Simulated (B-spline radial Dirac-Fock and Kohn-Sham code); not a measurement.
# Auger decay of the 3d5/2 hole in Rn³⁺

System: radon as Rn³⁺, [Xe] 4f14 5d10 6s2 6p3.

Method: one-electron (LDA, Dirac) transition rates at Dirac-Fock energies. Computed with a radial atomic solver. Kinetic energies are configuration averages from the vacuum level; the two-hole energies are estimated from single-hole states.

```
transition  kinetic energy (eV)  width (meV)  share (%)
   M5-N1N5               1176.6          103        3.5
   M5-N2N5               1319.1          106        3.6
   M5-N3N5               1480.5          157        5.3
   M5-N1N7               1487.9         50.2        1.7
   M5-N2N7               1631.2         28.4        1.0
   M5-N4N5               1709.8          223        7.5
   M5-N5N5               1739.9          248        8.3
   M5-N4N7               2022.2          127        4.3
   M5-N5N6               2045.1          198        6.7
   M5-N5N7               2054.1          320       10.8
   M5-N5O3               2159.5         32.4        1.1
   M5-N5O4               2242.2         34.4        1.2
   M5-N5O5               2247.3         65.3        2.2
   M5-N6N7               2357.1          535       18.0
   M5-N7N7               2364.8          366       12.3
   M5-N7O5               2559.8         39.3        1.3
```

The listed channels hold 89 % of the non-radiative rate. Summed by principal shells, of 2.97 eV in all: MNN 86.9 %, MNO 12.0 %, MOO 0.6 %, MNP 0.4 %.
